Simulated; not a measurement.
`F/C=C\I` and `[CH3][InH]/[CH]=C\F` differ in one atom or group.

PBE0-D4/def2-TZVP geometries, multiplicity 1. Each molecule was computed in one conformer, which needn't be the lowest.

Elements past krypton have def2 core potentials.

| property | `F/C=C\I` |
| --- | --- |
| HOMO energy (PBE0/def2-TZVPP) / eV | -7.07 |
| HOMO–LUMO gap (PBE/def2-TZVPP) / eV | 4.27 |
| size of the dipole moment (B3LYP/def2-TZVPP) / D | 1.77 |
| HOMO–LUMO gap (ωB97M-V/def2-TZVPP) / eV | 10.41 |
| HOMO energy (ωB97M-V/def2-TZVPP) / eV | -9.17 |
| LUMO energy (B3LYP/def2-TZVPP) / eV | -1.01 |

Question: What does the change do to each property? (Estimate.)

Answer: The calculation gave: 
```csv
property,`[CH3][InH]/[CH]=C\F`,shift
HOMO energy (PBE0/def2-TZVPP) / eV,-7.55,-0.48
HOMO–LUMO gap (PBE/def2-TZVPP) / eV,4.09,-0.18
size of the dipole moment (B3LYP/def2-TZVPP) / D,0.66,-1.11
HOMO–LUMO gap (ωB97M-V/def2-TZVPP) / eV,9.69,-0.72
HOMO energy (ωB97M-V/def2-TZVPP) / eV,-9.73,-0.56
LUMO energy (B3LYP/def2-TZVPP) / eV,-1.83,-0.82
```

With PBE0 the HOMO falls by 0.48 eV and the LUMO falls by 0.80 eV, so the gap narrows by about 0.32 eV. PBE moves the HOMO by -0.43 eV and ωB97M-V by -0.56 eV. Dipoles are sizes alone; their direction can turn.

B3LYP here is the variant with VWN-RPA as its local correlation; programs differ in this.

Spin–orbit coupling is left out; it splits and shifts lone-pair levels of the heavy atoms by tenths of an eV.

Positive LUMOs are unbound, so they and the gaps depend on the basis.

Wall times of runs on species here (6 to 11 atoms): PBE0-D4/def2-TZVPP single point (2 runs), 1.7 to 4.2 s each on 2 to 4 threads; wB97M-V/def2-TZVPP single point (2 runs), 5 to 14 s each on 2 to 4 threads; PBE0-D4/def2-TZVP relaxation (2 runs), 12 s to 2.5 min each on 2 to 4 threads; PBE0-D4/def2-TZVP vibrational analysis, 3.4 min on 4 threads. The processor was Arm Neoverse V1 (where recorded). Some hosts were shared with other jobs. The program was a development build.
